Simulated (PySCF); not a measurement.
Compound: ZrF4(tmeda), C6H16F4N2Zr (singlet state).
Cartesian coordinates in Å at the PBE0-D3(BJ)/def2-SVP level; atoms count from 1:
```xyz
29
C6H16F4N2Zr angstrom
Zr    -1.321   -1.331   -0.004
F     -0.996   -0.960    1.892
F     -0.949   -0.993   -1.897
N      1.132   -0.997   -0.033
C      1.729   -1.332    1.262
C      1.709   -1.860   -1.069
C      1.337    0.418   -0.372
C      0.400    1.341    0.385
N     -1.011    1.124    0.035
C     -1.343    1.725   -1.259
C     -1.885    1.690    1.068
H      2.827   -1.200    1.229
H      1.503   -2.379    1.503
H      1.302   -0.715    2.059
H      2.799   -1.697   -1.156
H      1.222   -1.653   -2.029
H      1.523   -2.910   -0.806
H      1.175    0.527   -1.454
H      2.385    0.713   -0.172
H      0.686    2.393    0.191
H      0.504    1.174    1.466
H     -1.223    2.824   -1.220
H     -2.386    1.488   -1.510
H     -0.715    1.309   -2.054
H     -1.733    2.781    1.159
H     -2.932    1.495    0.799
H     -1.680    1.201    2.027
F     -3.220   -0.995   -0.038
F     -0.958   -3.224    0.026
```

Level of theory: PBE0-D3(BJ)/def2-SVP geometry optimisation, gas phase, def2 core potentials past Kr in PySCF.

Question: Which atoms are bound to Zr1, and at what distances?

Answer: 6 atoms: F29 1.928 Å, F28 1.929 Å, F3 1.959 Å, F2 1.959 Å, N9 2.474 Å, N4 2.476 Å. The nearest atom not counted as bound is C8, at 3.20 Å (others tie with it).

Question: List the angles at Zr1.

Answer: 
| angle | degrees | distance of the outer atoms (Å) |
| --- | --- | --- |
| N4–Zr1–F28 | 162.2 | 4.35 |
| N9–Zr1–F29 | 161.8 | 4.35 |
| F2–Zr1–F3 | 150.6 | 3.79 |
| F28–Zr1–F29 | 110.9 | 3.18 |
| F3–Zr1–F29 | 98.5 | 2.95 |
| F2–Zr1–F28 | 98.5 | 2.95 |
| F3–Zr1–F28 | 98.1 | 2.94 |
| F2–Zr1–F29 | 98.0 | 2.93 |
| N9–Zr1–F28 | 87.2 | 3.06 |
| N4–Zr1–F29 | 86.9 | 3.05 |
| F2–Zr1–N4 | 79.7 | 2.87 |
| F3–Zr1–N9 | 79.7 | 2.87 |
| F3–Zr1–N4 | 77.1 | 2.79 |
| F2–Zr1–N9 | 77.1 | 2.79 |
| N4–Zr1–N9 | 75.1 | 3.02 |

Question: Describe the arrangement about Zr1 in numbers.

Answer: The three widest angles are 162.2°, 161.8° and 150.6°, the others run from 75.1° to 110.9°. The Zr–F distances aren't all alike: 1.928 to 1.959 Å.

Question: What are the other bond lengths?

Answer: N4–C5 and 3 like bonds 1.466 Å; N4–C7, C8–N9 1.470 Å; C7–C8 1.517 Å. (A selection.)

Question: Give some angles away from the centre.

Answer: Zr1–N4–C5 111.3°, Zr1–N4–C6 108.6°, Zr1–N4–C7 105.7°, C5–N4–C6 109.2°, C5–N4–C7 111.6°, C6–N4–C7 110.4°, N4–C7–C8 112.6°.

Question: What are the rotational constants (commonest isotopes, rigid rotor)?

Answer: A = 701.1, B = 663.7, C = 502.2 MHz: an asymmetric top.

Point group: C2 (every atom within 0.08 Å of its image). Charge 0, singlet. No PBE0-D3(BJ)/def2-SVP frequencies stand behind this structure, so it isn't proved a minimum.

Time and hardware: the PBE0-D3(BJ)/def2-SVP geometry optimisation behind this (29 atoms in its input) took 9.3 min on 2 threads of Intel Xeon Platinum 8259CL, with a peak memory of 2.4 GiB. The host was shared, so the time is rough.
